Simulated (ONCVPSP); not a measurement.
## Bk: ONCV pseudisation with PBE, scalar-relativistic reference atom.

```
Element                 : Bk
Generator               : ONCVPSP 4.0.1
Type                    : optimised norm-conserving Vanderbilt (ONCV)
Functional              : PBE
Relativity              : scalar-relativistic
Frozen core             : [Xe] 4f14 5d10
Valence charge          : 19
Reference configuration : 5f9 6s2 6p6 7s1 7p1
Partial waves           : 6s+7s: rc 2.55 bohr, ncon 3, nbas 7, qcut 4.9 1/bohr, 3 projectors, debl 2.6 Ha; 6p+7p: rc 2.80 bohr, ncon 4, nbas 7, qcut 6.3 1/bohr, 2 projectors; d scattering state at 0.06 Ha: rc 2.15 bohr, ncon 3, nbas 8, qcut 4 1/bohr, 1 projector; 5f: rc 1.45 bohr, ncon 4, nbas 9, qcut 13.1 1/bohr, 2 projectors, debl 2.5 Ha
Local potential         : polynomial inside 1.40 bohr (lpopt 5, dvloc0 0 Ha)
Core correction         : Teter function, fcfact 5.75, rcfact 1.24
```

In the d channel the program set the typed energies aside and used 0.050 Ha.

What the tests gave:

```json
{
 "Cutoffs needed": "60 Ha and 68 Ha (the cutoffs (Ha) at which the residual kinetic energy of the hardest occupied pseudo-wave falls to 1 and 0.1 mHa per electron)",
 "Ghost test": "no bound ghost flagged; GHOST(+) flagged for s at 59.4 eV, p at 75.5 eV",
 "Largest excitation error": "-9.8 meV (all-electron minus pseudo) for 5f9 6s2 6p6 6d1 7s0 7p0, out of 4 test configurations",
 "rms error of d²Exc/dni dnj": "3.96 mHa without and 1.51 mHa with the model core"
}
```

Generation and tests took about 7.2 s on one core of a shared server CPU.
